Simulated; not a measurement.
`C[BH][GeH2][F]` + CH₃NH₂ → `C[NH][GeH2][F]` + `BC`  (cleavage of the Ge–B bond)

Program: an electronic-structure code. Geometries: PBE0-D4/def2-TZVP. ΔE: electronic, gas phase. CCSD(T)/CBS adds triple-zeta CCSD(T) − MP2 to the extrapolated MP2 energy (def2 sets, frozen cores). This one scheme is used for every species. DFT in def2-TZVPP. B3LYP here is the variant with VWN-RPA as its local correlation; programs differ in this. For Ge outer-core shells are correlated without core-valence functions, which leaves a few kJ/mol of doubt a bond. Scalar relativity is left out up to krypton. One conformer a species, not always the lowest.

```tsv
level	ΔE (kJ/mol)	difference from CCSD(T)/CBS
PBE-D4	-18.1	12.3
B3LYP-D4	-28.4	2.0
ωB97M-V	-30.7	-0.3
B2PLYP	-32.5	-2.1
r2SCAN	-25.4	5.0
HF/def2-TZVPP	-40.1	-9.7
SCS-MP2/def2-TZVPP	-39.8	-9.4
CCSD(T)/def2-TZVPP	-32.4	-2.0
SCS-MP2/def2-QZVPP	-39.2	-8.8
CCSD/CBS(def2)	-30.2	0.2
CCSD(T)/CBS	-30.4	0
```

Largest T1 diagnostic among the species: 0.012.

From PBE to PBE0 (25 % exact exchange), in def2-TZVPP and without D4, ΔE moves by −3.7 kJ/mol.

CCSD(T)/CBS has its own doubt, a few kJ/mol and more with outer-core shells, so smaller differences from it don't rank the levels.

Wall-clock times of runs on species here (7 to 10 atoms): PBE-D4/def2-TZVPP single point (4 runs), 1.1 to 2.1 s each; CCSD(T)/def2-TZVPP single point (4 runs), 7 s to 2.3 min each. They ran on 2 to 4 threads of Arm Neoverse V1 (where recorded). Some hosts were shared, and the program was a development build.
